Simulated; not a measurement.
Reaction (redistribution): `[F][GeH]([F])[Cl]` + `C[NH][AlH][O][SiH3]` → `C[NH][GeH]([F])[Cl]` + `[F][AlH][O][SiH3]`

Computed with an electronic-structure code on PBE0-D4/def2-TZVP structures; ΔE is electronic, products minus reactants. CCSD(T)/CBS adds triple-zeta CCSD(T) − MP2 to the extrapolated MP2 energy (def2 sets, frozen cores). This one scheme is used for every species. DFT in def2-TZVPP. B3LYP here is the variant with VWN-RPA as its local correlation; programs differ in this. For Ge outer-core shells are correlated without core-valence functions, which leaves a few kJ/mol of doubt a bond. Scalar relativity is left out up to krypton. One conformer a species, not always the lowest.

`[F][GeH]([F])[Cl]`:

```xyz
5

F     1.298    0.241   -1.073
Ge   -0.071    0.079   -0.055
F    -0.855   -1.352   -0.579
Cl    0.621   -0.246    1.911
H    -0.993    1.278   -0.204
```

`C[NH][AlH][O][SiH3]`:

Cartesian coordinates in Å:
```
C -0.772 -1.901 -0.210
N -0.890 -1.182 1.041
Al -0.314 0.433 1.444
O 0.494 1.320 0.260
Si 1.225 1.926 -1.052
H -0.244 -1.287 -0.944
H -1.748 -2.152 -0.641
H -0.206 -2.834 -0.103
H -1.374 -1.719 1.744
H -0.548 1.034 2.879
H 1.154 0.963 -2.186
H 0.566 3.193 -1.470
H 2.657 2.205 -0.761
```

`C[NH][GeH]([F])[Cl]`:

Z-matrix (Å, degrees):
```
C
N 1 1.453
H 1 1.093 2 109.8
H 1 1.096 2 114.0 3 -121.8
H 1 1.093 2 109.7 3 117.2
Ge 2 1.801 1 119.9 3 -163.5
H 2 1.010 1 113.0 3 58.9
Cl 6 2.152 2 114.1 1 -64.1
F 6 1.726 2 105.3 1 -178.6
H 6 1.526 2 113.3 1 60.6
```

`[F][AlH][O][SiH3]`:

Z-matrix (Å, degrees):
```
Si
O 1 1.628
H 1 1.486 2 109.6
H 1 1.486 2 110.6 3 -120.2
H 1 1.486 2 109.6 3 119.7
Al 2 1.670 1 168.5 3 102.9
F 6 1.644 2 119.0 1 -1.2
H 6 1.562 2 121.8 1 178.9
```

| level | ΔE (kJ/mol) | difference from CCSD(T)/CBS |
| --- | --- | --- |
| PBE-D4 | -48.2 | 11.1 |
| r2SCAN-D4 | -48.7 | 10.6 |
| PBE0-D4 | -50.9 | 8.4 |
| ωB97M-V | -51.5 | 7.8 |
| B2PLYP | -53.3 | 6.0 |
| PBE | -48.2 | 11.1 |
| r2SCAN | -48.9 | 10.4 |
| PBE0 | -51.0 | 8.3 |
| B3LYP | -51.2 | 8.1 |
| MP2/def2-TZVPP | -58.6 | 0.7 |
| SCS-MP2/def2-TZVPP | -55.9 | 3.4 |
| CCSD(T)/def2-TZVPP | -55.1 | 4.2 |
| HF/def2-QZVPP | -52.4 | 6.9 |
| MP2/def2-QZVPP | -60.8 | -1.5 |
| HF/CBS(def2) | -52.3 | 7.0 |
| CCSD/CBS(def2) | -60.0 | -0.7 |
| CCSD(T)/CBS | -59.3 | 0 |

Largest T1 diagnostic among the species: 0.012.

CCSD(T)/CBS has its own doubt, a few kJ/mol and more with outer-core shells, so smaller differences from it don't rank the levels.

Wall times of runs on species here (5 to 13 atoms): PBE-D4/def2-TZVPP single point (4 runs), 2.3 to 4.4 s each on 2 to 4 threads; r2SCAN-D4/def2-TZVPP single point (4 runs), 4.9 to 7.5 s each on 2 to 4 threads; wB97M-V/def2-TZVPP single point (4 runs), 11 to 17 s each on 2 to 4 threads; CCSD(T)/def2-QZVPP single point, 15 s on one NVIDIA H100 GPU, with 2 threads; CCSD(T)/def2-TZVPP single point (4 runs), 2.3 s to 4.2 min each on 2 to 4 threads, plus one NVIDIA H100 GPU for 2 of the runs; PBE0-D4/def2-TZVP vibrational analysis (3 runs), 49 to 98 s each on 2 threads, plus one NVIDIA H100 GPU for one of the runs. They ran on AMD EPYC 7R13 or Arm Neoverse V1 (where recorded). Some hosts and some GPUs were shared, and the program was a development build.
